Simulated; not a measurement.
The numbers below are computed, except where a source is named.
Species: N1.5+. Configuration: [He] 2s2 2p(up 1.5, down 0) (fractional occupations, a model configuration). Level of theory: non-relativistic Kohn-Sham, PBE, spin-polarised, spherical densities, point nucleus (a radial shooting solver on a logarithmic mesh with Libxc functionals).

X-ray form factor f0, the Fourier transform of the density (f0(0) = 5.5):

sin(theta)/lambda (1/angstrom),f0 (electrons)
0.05,5.387
0.1,5.071
0.15,4.614
0.2,4.091
0.25,3.571
0.3,3.101
0.4,2.384
0.5,1.947
0.6,1.698
0.8,1.442
1,1.266
1.25,1.051
1.5,0.847
2,0.528

Time and hardware: the run behind this took 0.1 s of wall time on one thread (processor not recorded).
